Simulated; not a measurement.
Neutral boron, 5 electrons, occupied as 2s2 2p1 3d2 (not the ground configuration).

Calculated with a radial shooting solver on a logarithmic mesh with Libxc functionals: non-relativistic Kohn-Sham, SCAN, spin-unpolarised, spherical densities, point nucleus; meta-GGA in the generalised Kohn-Sham scheme.

Energy parts (hartree):
part                     energy
total                  -7.61264
kinetic                 7.52606
electron-nucleus      -18.36933
Hartree                 4.61311
exchange-correlation   -1.38249

Orbitals (lengths in bohr, moments of r in powers of bohr; <r^-3> diverges for s and p1/2; r(max) is where P^2 peaks):
orbital  occ.  eigenvalue (hartree)  r(max)   <r^-3>   <1/r>
2s          2              -1.20038   1.122        -   1.104
2p          1              -1.00691  0.9203    3.545   1.070
3d          2              -0.03750   5.011  0.02026  0.1983

The highest occupied level is 3d at -1.020 eV. Virial ratio -V/T = 2.01150. The electron density at the nucleus is 7.784 e/bohr^3. Summed over all electrons, <r^2> = 102.1 bohr^2, which gives a Langevin (diamagnetic) susceptibility term of -80.9 x 10^-6 cm^3/mol. The density falls to 0.001 e/bohr^3 at r = 4.92 bohr.

The calculation behind this needed 0.09 s (wall time) on one thread (processor not recorded).
